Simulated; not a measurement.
Ionisation ladder of thorium, from Th to Th21+. Each ion is in the ground configuration listed by NIST, and IE = E(next ion) - E(this ion). Calculated with a radial shooting solver on a logarithmic mesh with Libxc functionals: scalar-relativistic Kohn-Sham, PBEsol, spin-polarised, spherical densities, finite nucleus; open shells are filled with parallel spins first (spin-orbit coupling, left out, can overturn this in heavy ions); Fermi nuclear charge, rms radius 5.7848 fm.

Th: configuration [Rn] 6d2 7s2; E (hartree) -26426.9346; IE, Delta-SCF (eV) 6.554; <r> HOMO (bohr) 3.10; IE, NIST (eV) 6.307; kind exp.; error (eV) +0.247
Th+: configuration [Rn] 6d1 7s2; E (hartree) -26426.6938; IE, Delta-SCF (eV) 11.659; <r> HOMO (bohr) 2.84; IE, NIST (eV) 12.1; kind exp.; error (eV) -0.441
Th2+: configuration [Rn] 5f1 6d1; E (hartree) -26426.2653; IE, Delta-SCF (eV) 17.819; <r> HOMO (bohr) 1.65; IE, NIST (eV) 18.32; kind semi-emp.; error (eV) -0.501
Th3+: configuration [Rn] 5f1; E (hartree) -26425.6105; IE, Delta-SCF (eV) 29.476; <r> HOMO (bohr) 1.57; IE, NIST (eV) 28.65; kind exp.; error (eV) +0.828
Th4+: configuration [Rn]; E (hartree) -26424.5272; IE, Delta-SCF (eV) 60.859; <r> HOMO (bohr) 1.81; IE, NIST (eV) 58; kind theory; error (eV) +2.859
Th5+: configuration [Hg] 6p5; E (hartree) -26422.2907; IE, Delta-SCF (eV) 72.594; <r> HOMO (bohr) 1.76; IE, NIST (eV) 69; kind theory; error (eV) +3.494
Th6+: configuration [Hg] 6p4; E (hartree) -26419.6229; IE, Delta-SCF (eV) 84.475; <r> HOMO (bohr) 1.73; IE, NIST (eV) 82; kind theory; error (eV) +2.475
Th7+: configuration [Hg] 6p3; E (hartree) -26416.5185; IE, Delta-SCF (eV) 100.24; <r> HOMO (bohr) 1.69; IE, NIST (eV) 95; kind theory; error (eV) +5.2
Th8+: configuration [Hg] 6p2; E (hartree) -26412.8346; IE, Delta-SCF (eV) 113.18; <r> HOMO (bohr) 1.66; IE, NIST (eV) 118; kind theory; error (eV) -4.8
Th9+: configuration [Hg] 6p1; E (hartree) -26408.6754; IE, Delta-SCF (eV) 126.14; <r> HOMO (bohr) 1.62; IE, NIST (eV) 133; kind theory; error (eV) -6.9
Th10+: configuration [Hg]; E (hartree) -26404.0397; IE, Delta-SCF (eV) 168.72; <r> HOMO (bohr) 1.40; IE, NIST (eV) 165; kind theory; error (eV) +3.7
Th11+: configuration [Xe] 4f14 5d10 6s1; E (hartree) -26397.8396; IE, Delta-SCF (eV) 185.51; <r> HOMO (bohr) 1.38; IE, NIST (eV) 181; kind theory; error (eV) +4.5
Th12+: configuration [Xe] 4f14 5d10; E (hartree) -26391.0221; IE, Delta-SCF (eV) 265.46; <r> HOMO (bohr) 0.896; IE, NIST (eV) 262; kind theory; error (eV) +3.5
Th13+: configuration [Xe] 4f14 5d9; E (hartree) -26381.2668; IE, Delta-SCF (eV) 289.54; <r> HOMO (bohr) 0.884; IE, NIST (eV) 285; kind theory; error (eV) +4.5
Th14+: configuration [Xe] 4f14 5d8; E (hartree) -26370.6262; IE, Delta-SCF (eV) 314.02; <r> HOMO (bohr) 0.873; IE, NIST (eV) 310; kind theory; error (eV) +4.0
Th15+: configuration [Xe] 4f14 5d7; E (hartree) -26359.0863; IE, Delta-SCF (eV) 338.82; <r> HOMO (bohr) 0.862; IE, NIST (eV) 336; kind theory; error (eV) +2.8
Th16+: configuration [Xe] 4f14 5d6; E (hartree) -26346.6350; IE, Delta-SCF (eV) 363.89; <r> HOMO (bohr) 0.851; IE, NIST (eV) 362; kind theory; error (eV) +1.9
Th17+: configuration [Xe] 4f14 5d5; E (hartree) -26333.2623; IE, Delta-SCF (eV) 396.54; <r> HOMO (bohr) 0.841; IE, NIST (eV) 389; kind theory; error (eV) +7.5
Th18+: configuration [Xe] 4f14 5d4; E (hartree) -26318.6899; IE, Delta-SCF (eV) 423.06; <r> HOMO (bohr) 0.831; IE, NIST (eV) 424; kind theory; error (eV) -0.9
Th19+: configuration [Xe] 4f14 5d3; E (hartree) -26303.1427; IE, Delta-SCF (eV) 449.91; <r> HOMO (bohr) 0.822; IE, NIST (eV) 451; kind theory; error (eV) -1.1
Th20+: configuration [Xe] 4f14 5d2; E (hartree) -26286.6088; IE, Delta-SCF (eV) 477.03; <r> HOMO (bohr) 0.813; IE, NIST (eV) 480; kind theory; error (eV) -3.0
Th21+: configuration [Xe] 4f14 5d1; E (hartree) -26269.0784; IE, Delta-SCF (eV) 504.36; <r> HOMO (bohr) 0.804; IE, NIST (eV) 508; kind theory; error (eV) -3.6

Reference values: NIST Atomic Spectra Database (exp. = measured, semi-emp. = semi-empirical, theory = theoretical value adopted there). Errors are taken from the NIST values before rounding. The ionisation energy per charge of the ion left behind rises most, in proportion, at Th4+ ([Rn]), from 7.369 to 12.172 eV. Against the entries that are not theoretical the mean signed error is +0.1 % and the largest +3.9 %. Open shells are spherical and high-spin; term and fine-structure splittings are not resolved. Spin-orbit splitting is averaged out at the scalar-relativistic level.

Run times: 23 timed runs behind this needed 0.23 to 0.32 s of wall time each (median 0.27 s), on one thread (processor not recorded).
